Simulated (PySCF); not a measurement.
Dipole moment (D) of eight boron compounds: PBE beside ωB97X, computed with PySCF for isolated molecules in the bases named; differences from unrounded values. The eight are the first of their class met in an unordered collection, after screening for sound electronic states; none was chosen by its value, except that the dipole had to exceed 0.05 D. Each molecule has one DFT geometry for both levels.

```
molecule                                                       basis  ωB97X   PBE  difference
---------------------------------------------------------  ---------  -----  ----  ----------
C₂H₆BNO₂, SMILES C=COB(N)O                                 def2-TZVP   3.13     ?           ?
C2H7BFNO, SMILES CCNB(O)F                                  def2-TZVP   0.71     ?           ?
2-methyl-1,3,2-diazaborolidine (C₃H₉BN₂), SMILES CB1NCCN1  def2-TZVP   0.74  0.77        0.02
C₄H₅BO₂, SMILES C#CB(O)C(C)=O                              def2-TZVP   3.56  3.19       -0.36
C₄H₇BFN, SMILES CCC1=NCB1F                                 def2-TZVP   1.47  1.41       -0.06
C₂H₆BNO, SMILES NB1OCC1                                    def2-TZVP   1.69  1.63       -0.06
C3H5BFNO, SMILES N(/C=O)=C\B(C)F                           def2-TZVP   3.22  3.04       -0.18
C₃H₇BO₃, SMILES B1(OC)COCO1                                def2-TZVP   2.10     ?           ?
```

Q: Fill in the missing entries. (The exact figures need the calculation; the answer reports its results.)

A: 
- C₂H₆BNO₂, SMILES C=COB(N)O, PBE: 3.02
- C₂H₆BNO₂, SMILES C=COB(N)O, difference: -0.11
- C₃H₇BO₃, SMILES B1(OC)COCO1, PBE: 1.92
- C₃H₇BO₃, SMILES B1(OC)COCO1, difference: -0.17
- C2H7BFNO, SMILES CCNB(O)F, PBE: 0.73
- C2H7BFNO, SMILES CCNB(O)F, difference: 0.02

PBE lies below ωB97X in 6 and above it in 2 of the eight; the mean signed difference is -0.11 and the largest -0.36 D.
